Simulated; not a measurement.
Tuning the range parameter of LC-ωPBE so that −HOMO meets the ionisation energy; basis def2-SVP. System: WS2(OMe)2 (C2H6O2S2W). Total charge 0; singlet. Geometry: PBE-D4/def2-SVP. The ionised state is a doublet.

Geometry of the singlet:

```tsv
atom	x (Å)	y (Å)	z (Å)
W1	0.237	-0.309	-0.401
S2	0.115	-2.453	-0.633
S3	1.458	0.449	-2.014
O4	1.042	0.094	1.239
C5	2.204	-0.152	2.003
H6	2.337	-1.243	2.166
H7	2.095	0.353	2.986
H8	3.100	0.251	1.484
O9	-1.475	0.436	-0.517
C10	-2.559	0.607	-1.405
H11	-2.224	1.121	-2.331
H12	-3.333	1.225	-0.904
H13	-2.998	-0.378	-1.673
```

In the def2 sets W takes a core potential; there is no spin–orbit coupling.

| ω (1/bohr) | HOMO (eV) | LUMO (eV) | vertical IE (eV) | HOMO + IE (eV) |
| --- | --- | --- | --- | --- |
| 0.1 | -7.14 | -1.61 | 8.47 | 1.34 |
| 0.15 | -7.69 | -1.17 | 8.53 | 0.84 |
| 0.2 | -8.13 | -0.87 | 8.59 | 0.46 |

Q: Estimate the row for 0.3 bohr⁻¹.

A: 
```tsv
ω (1/bohr)	HOMO (eV)	LUMO (eV)	vertical IE (eV)	HOMO + IE (eV)
0.3	-8.79	-0.55	8.69	-0.11
```

Q: Where does the tuning condition hold?

A: Near ω = 0.28 bohr⁻¹, by linear interpolation.

Cost: 8 timed runs behind this (inputs of 13 atoms) needed 3.9 to 12 s of wall time each (median 7.6 s), on 4 threads of Intel Xeon Platinum 8259CL. Launch command: `dft run in.yaml --threads 4 --pin off --events-out ev --progress --plain --max-ram 8704MiB`. The hosts were shared, so the times are rough. The program was a development build.
